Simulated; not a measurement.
Reactions of `[OH][GeH2][NH][SiH](O)F`.

Computed with an electronic-structure code on PBE0-D4/def2-TZVP structures; ΔE is electronic, products minus reactants. CCSD(T)/CBS is the MP2 limit (def2-TZVPP, def2-QZVPP) plus CCSD(T) − MP2 in def2-TZVPP, frozen cores. This one scheme is used for every species. No spin–orbit coupling; open shells (•) take unrestricted orbitals. For Ge outer-core shells are correlated without core-valence functions, which leaves a few kJ/mol of doubt a bond. Scalar relativity is left out up to krypton. One conformer a species, not always the lowest.

**Question.** Order these by ΔE at CCSD(T)/CBS, lowest first. (An estimate is asked.)
A. `[OH][GeH2][NH][SiH](O)F` + `[SiH3]S` → `O[SiH](F)S` + `[OH][GeH2][NH][SiH3]`
B. `[OH][GeH2][NH][SiH](O)F` → `[OH][GeH2]`• + `[NH][SiH](O)F`•
C. `[OH][GeH2][NH][SiH](O)F` + `O[SiH2]F` → `O[SiH](F)O[SiH2]F` + `[NH2][GeH2][OH]`
D. `[OH][GeH2][NH][SiH](O)F` + HCl → `[OH][GeH2][NH][SiH](O)Cl` + H–F
E. `[OH][GeH2][NH][SiH](O)F` + H₂ → `O[SiH2][NH][GeH2][OH]` + H–F
F. `[OH][GeH2][NH][SiH](O)F` + `O[SiH](O)C[SiH](O)Cl` → `O[Si@H](Cl)C[Si@@H](O)F` + `[OH][GeH2][NH][SiH](O)O`
G. `[OH][GeH2][NH][SiH](O)F` → `[OH][GeH]` + `N[SiH](O)F`
H. `[OH][GeH2][NH][SiH](O)F` + H₂O → `[OH][GeH2][OH]` + `N[SiH](O)F`

**Answer.** C (-34.5 kJ/mol), H (+2.3 kJ/mol), F (+15.0 kJ/mol), A (+28.2 kJ/mol), D (+47.6 kJ/mol), G (+138.2 kJ/mol), E (+149.1 kJ/mol), B (+453.4 kJ/mol).

Largest T1 diagnostic: 0.016, for `[OH][GeH]`.

Wall-clock times of runs on species here (2 to 10 atoms): CCSD(T)/def2-QZVPP single point (7 runs), 0.15 to 35 s each on 2 threads, plus one NVIDIA H100 GPU for 3 of the runs; PBE0-D4/def2-TZVP vibrational analysis (14 runs), 0.15 s to 3.2 min each on 2 to 4 threads. They ran on various AMD EPYC and Arm Neoverse processors (where recorded). Some hosts and some GPUs were shared, and the program was a development build.
